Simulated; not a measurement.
# Cost against result

Saddle point of CH$_{6}$BrNSi, singlet (CH₆BrNSi ([CH3][SiH]([NH2])[Br]) → CH₆NSi ([CH3][SiH][NH2]) + Br; bonds broken: Si1–Br2), PBE0-D4/def2-TZVP structure:

```csv
atom,x (Å),y (Å),z (Å)
Si1,-0.5172,0.6482,0.2219
Br2,2.0883,-1.1675,-1.3352
N3,0.1438,1.1541,-1.1778
H4,0.8864,0.4940,-1.5699
H5,-1.4144,1.6443,0.8463
C6,-0.3460,-0.9714,1.0324
H7,-0.0072,2.0511,-1.6137
H8,0.4952,-0.9195,1.7316
H9,-0.0702,-1.7171,0.2814
H10,-1.2585,-1.2162,1.5829
```

Barriers are electronic and count from the start structure reached by relaxing down the imaginary mode.

Computed with an electronic-structure code (basis: as named in each row); correlated methods freeze the cores. Filled d shells of the heavier atoms are correlated. The def2 sets are not built for correlating such inner shells, so the correlated values are less sure here. B3LYP uses VWN-RPA correlation. Extrapolation: Hartree–Fock as exp(−7.88 √X), correlation as X^−2.97.

Times are rough, for one single point on 8 threads of a shared host (Arm Neoverse V1).

The estimate by CCSD(T) at an estimated basis limit (MP2 extrapolated from triple and quadruple zeta, plus CCSD(T) − MP2 in triple zeta) is 261.7 kJ/mol.

```json
{"method": "HF", "basis": "STO-3G", "time (s)": "under 1", "barrier (kJ/mol)": "484.3", "method less estimate": "222.6"}
{"method": "PBE-D4", "basis": "STO-3G", "time (s)": "under 1", "barrier (kJ/mol)": "367.0", "method less estimate": "105.3"}
{"method": "SPW92", "basis": "def2-SVP", "time (s)": "under 1", "barrier (kJ/mol)": "241.4", "method less estimate": "-20.3"}
{"method": "PBE-D4", "basis": "def2-SVP", "time (s)": "under 1", "barrier (kJ/mol)": "243.7", "method less estimate": "-18.0"}
{"method": "B3LYP-D4", "basis": "6-31G", "time (s)": "under 1", "barrier (kJ/mol)": "190.1", "method less estimate": "-71.6"}
{"method": "PBE0-D4", "basis": "def2-SVP", "time (s)": "under 1", "barrier (kJ/mol)": "261.0", "method less estimate": "-0.7"}
{"method": "SPW92", "basis": "def2-TZVPP", "time (s)": "1", "barrier (kJ/mol)": "235.4", "method less estimate": "-26.3"}
{"method": "BHLYP-D4", "basis": "def2-TZVPP", "time (s)": "2", "barrier (kJ/mol)": "258.2", "method less estimate": "-3.5"}
{"method": "PBE0-D4", "basis": "def2-TZVPP", "time (s)": "2", "barrier (kJ/mol)": "256.0", "method less estimate": "-5.7"}
{"method": "B3LYP-D4", "basis": "def2-TZVPP", "time (s)": "2", "barrier (kJ/mol)": "242.3", "method less estimate": "-19.4"}
{"method": "PBE-D4", "basis": "def2-TZVPP", "time (s)": "2", "barrier (kJ/mol)": "239.2", "method less estimate": "-22.5"}
{"method": "BLYP-D4", "basis": "def2-TZVPP", "time (s)": "2", "barrier (kJ/mol)": "226.8", "method less estimate": "-34.8"}
{"method": "CAM-B3LYP-D4", "basis": "def2-TZVPP", "time (s)": "2", "barrier (kJ/mol)": "250.2", "method less estimate": "-11.5"}
{"method": "r2SCAN0-D4", "basis": "def2-TZVPP", "time (s)": "2", "barrier (kJ/mol)": "262.3", "method less estimate": "0.6"}
{"method": "r2SCAN-D4", "basis": "def2-TZVPP", "time (s)": "3", "barrier (kJ/mol)": "252.4", "method less estimate": "-9.3"}
{"method": "wB97M-V", "basis": "def2-SVP", "time (s)": "3", "barrier (kJ/mol)": "262.3", "method less estimate": "0.6"}
{"method": "B2PLYP", "basis": "def2-TZVPP", "time (s)": "3", "barrier (kJ/mol)": "251.0", "method less estimate": "-10.7"}
{"method": "PBE-QIDH", "basis": "def2-TZVPP", "time (s)": "3", "barrier (kJ/mol)": "267.6", "method less estimate": "5.9"}
{"method": "CCSD(T)", "basis": "def2-SVP", "time (s)": "3", "barrier (kJ/mol)": "266.5", "method less estimate": "4.8"}
{"method": "wB97X-V", "basis": "def2-TZVPP", "time (s)": "4", "barrier (kJ/mol)": "262.3", "method less estimate": "0.6"}
{"method": "wB97M-V", "basis": "def2-TZVPP", "time (s)": "4", "barrier (kJ/mol)": "256.0", "method less estimate": "-5.7"}
{"method": "B97M-V", "basis": "def2-TZVPP", "time (s)": "6", "barrier (kJ/mol)": "254.1", "method less estimate": "-7.6"}
{"method": "RPA on PBE", "basis": "def2-TZVPP", "time (s)": "6", "barrier (kJ/mol)": "265.4", "method less estimate": "3.7"}
{"method": "MP2", "basis": "def2-QZVPP", "time (s)": "11", "barrier (kJ/mol)": "263.8", "method less estimate": "2.1"}
{"method": "CCSD(T)", "basis": "def2-TZVPP", "time (s)": "75", "barrier (kJ/mol)": "262.7", "method less estimate": "1.0"}
```

All methods are single points on the PBE0-D4 structures.

The T1 diagnostic stays at or below 0.013.

Labels in which every atom is bracketed show which atoms are joined, not bond orders.
